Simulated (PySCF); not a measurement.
A PySCF script (with the pyscf-properties extension) for the NMR shieldings of `[CH3][Ge@@H]1[CH2]C=C[Se][C@H]1F`, C5H9FGeSe, on a GFN2-xTB geometry:

```python
import basis_set_exchange as bse
import numpy as np
from pyscf import gto, dft
from pyscf.prop import nmr

atoms = """
C    -2.591986    0.206646    0.230076
Ge   -0.706705    0.182698   -0.371079
C     0.268585   -1.436053    0.286198
C     1.739400   -1.240233    0.207441
C     2.401263   -0.281587    0.845078
Se    1.554590    1.078696    1.882566
C     0.310564    1.691332    0.473983
F     1.035587    2.326556   -0.509223
H    -2.630604    0.175068    1.316147
H    -3.092265    1.109378   -0.108897
H    -3.129599   -0.652352   -0.159001
H    -0.556523    0.381551   -1.864283
H    -0.037941   -2.335931   -0.243138
H    -0.028602   -1.534316    1.335010
H     2.294300   -1.920104   -0.426947
H     3.476846   -0.192654    0.797169
H    -0.313906    2.453335    0.948451
"""
names = dict.fromkeys(["C", "Ge", "Se", "F", "H"], "pcSseg-1")
basis = {el: gto.basis.parse(bse.get_basis(n, elements=[el], fmt="nwchem")) for el, n in names.items()}
mol = gto.M(atom=atoms, basis=basis, charge=0, verbose=0)
mf = dft.RKS(mol, xc="PBE0")
mf.grids.level = 2
mf.grids.alignment = dft.numint.BLKSIZE   # the property module wants whole blocks of grid points
mf.conv_tol = 1e-9
mf.kernel()

calc = nmr.RKS(mf)   # GIAO
C = mf.mo_coeff
Co = C[:, mf.mo_occ > 0]
resp = mf.gen_response(singlet=True, hermi=2)
def vind(x):   # induced exchange potential for any number of trial vectors
    d = np.einsum("pi,xij,qj->xpq", C, 2 * x.reshape(-1, C.shape[1], Co.shape[1]), Co, optimize=True)
    return np.einsum("xpq,pi,qj->xij", resp(d - d.transpose(0, 2, 1)), C, Co, optimize=True).ravel()
mo1, _ = nmr.rhf.solve_mo1(calc, with_cphf=vind)
sigma = calc.kernel(mo1)
for i, s in enumerate(sigma):   # ppm
    w = np.linalg.eigvalsh((s + s.T) / 2)
    print("%2d %-2s iso %8.1f  s11 %8.1f  s22 %8.1f  s33 %8.1f" % (i, mol.atom_pure_symbol(i), w.mean(), *w))
```

Question: What are the results?

Answer: 
```
 0 C  iso    192.7  s11    186.8  s22    194.3  s33    196.9
 1 Ge iso   1377.0  s11   1324.4  s22   1384.8  s33   1421.9
 2 C  iso    167.5  s11    150.1  s22    175.4  s33    177.1
 3 C  iso     43.2  s11    -75.7  s22     43.5  s33    161.8
 4 C  iso     54.7  s11    -51.7  s22     70.1  s33    145.8
 5 Se iso   1422.6  s11    845.6  s22   1452.8  s33   1969.3
 6 C  iso     86.0  s11     30.2  s22     72.7  s33    155.0
 7 F  iso    374.7  s11    304.5  s22    389.8  s33    429.9
 8 H  iso     31.2  s11     25.4  s22     29.7  s33     38.6
 9 H  iso     31.2  s11     25.6  s22     28.0  s33     40.1
10 H  iso     31.3  s11     25.5  s22     28.3  s33     40.3
11 H  iso     27.1  s11     20.8  s22     21.7  s33     38.9
12 H  iso     29.6  s11     24.5  s22     27.4  s33     36.9
13 H  iso     29.9  s11     25.6  s22     27.5  s33     36.6
14 H  iso     24.7  s11     21.6  s22     25.7  s33     26.6
15 H  iso     25.0  s11     20.3  s22     25.8  s33     29.0
16 H  iso     25.5  s11     23.8  s22     25.0  s33     27.7
```

These numbers come from an equivalent density-fitted implementation of the same equations, which agrees with the script to about 0.01 ppm for H and up to a few tenths of a ppm for heavy atoms, so last digits may differ.

Relativistic effects, spin–orbit coupling among them, are left out; they matter for Ge, Se and for the light atoms bonded to it.

Size and cost of the density-fitted run: 229 basis functions, 2.1 min wall time on 1 thread of an Arm Neoverse N1, shared host; peak memory 1 GiB.
